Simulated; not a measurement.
input.yaml

```yaml
crystal:
  periodic: [false, false, false]
  atoms:
    - { symbol: O, position_ang: [-0.1595, 0.5182, -1.7211] }
    - { symbol: Si, position_ang: [-0.1089, 0.4364, -0.0255] }
    - { symbol: C, position_ang: [0.8888, -1.0504, 0.4164] }
    - { symbol: Ga, position_ang: [-0.8328, 0.1563, 1.7442] }
    - { symbol: H, position_ang: [-0.8395, 1.3006, -1.9074] }
    - { symbol: H, position_ang: [0.5258, 1.6671, 0.5172] }
    - { symbol: H, position_ang: [0.31704, -1.79773, 0.93849] }
    - { symbol: H, position_ang: [1.79725, -0.729, 1.07774] }
    - { symbol: H, position_ang: [-1.7017, -0.0951, 0.922] }
basis:
  gaussian: { orbitals: def2-mTZVP }
hamiltonian:
  xc: pbe
  dispersion: d4
relax:
  f_tol: 0.015
  max_steps: 40
output:
  orbitals: {}
```

Launched with:

```bash
$ dft run input.yaml --threads 2 --pin off --max-ram 3072MiB --backend cpu --events-out ev --progress --plain --runs-dir out
```

Hardware: 2 threads of Arm Neoverse V2, on a shared host.

Problem. Roughly how long does this run take, and how much memory?

Solution. 51 s, with a peak of 0.16 GiB, for 22 ionic steps.
